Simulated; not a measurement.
All-electron atom: Ca4+ in [Ne] 3s2 3p3.5 4s0.5 (fractional occupations, a model configuration). All-electron calculation, scalar-relativistic Kohn-Sham, Wu-Cohen GGA, spin-polarised, spherical densities, point nucleus; open shells are filled with parallel spins first. Program: a radial shooting solver on a logarithmic mesh with Libxc functionals.

Normalised radial functions P(r) = r R(r), r in bohr:

| r | 2p up | 3s down |
|---|---|---|
| 0.002842 | 0.0022 | 0.0541 |
| 0.004173 | 0.0045 | 0.0770 |
| 0.006127 | 0.0094 | 0.1081 |
| 0.008995 | 0.0194 | 0.1489 |
| 0.01321 | 0.0397 | 0.1990 |
| 0.01954 | 0.0810 | 0.2552 |
| 0.02869 | 0.1587 | 0.3020 |
| 0.04212 | 0.2990 | 0.3144 |
| 0.06185 | 0.5326 | 0.2516 |
| 0.0908 | 0.8760 | 0.0728 |
| 0.1333 | 1.2887 | -0.2180 |
| 0.1957 | 1.6253 | -0.5035 |
| 0.2873 | 1.6588 | -0.5350 |
| 0.4218 | 1.2696 | -0.1039 |
| 0.6193 | 0.6560 | 0.6251 |
| 0.9093 | 0.1980 | 1.0684 |
| 1.346 | 0.0263 | 0.8331 |
| 1.976 | 0.0012 | 0.3189 |
| 2.9 | 0.0000 | 0.0513 |
| 4.258 | 0.0000 | 0.0024 |
| 6.252 | 0.0000 | 0.0000 |

2p up: eigenvalue -398.75 eV, 0 radial nodes, <r> = 0.327 bohr, 90 % of the charge inside 0.539 bohr. 3s down: eigenvalue -98.579 eV, 2 radial nodes at r = 0.101, 0.447 bohr, <r> = 1.09 bohr, 90 % of the charge inside 1.61 bohr.

The run behind this took 0.18 s (wall time) on one thread of Arm Neoverse N1. The host was shared with other jobs.
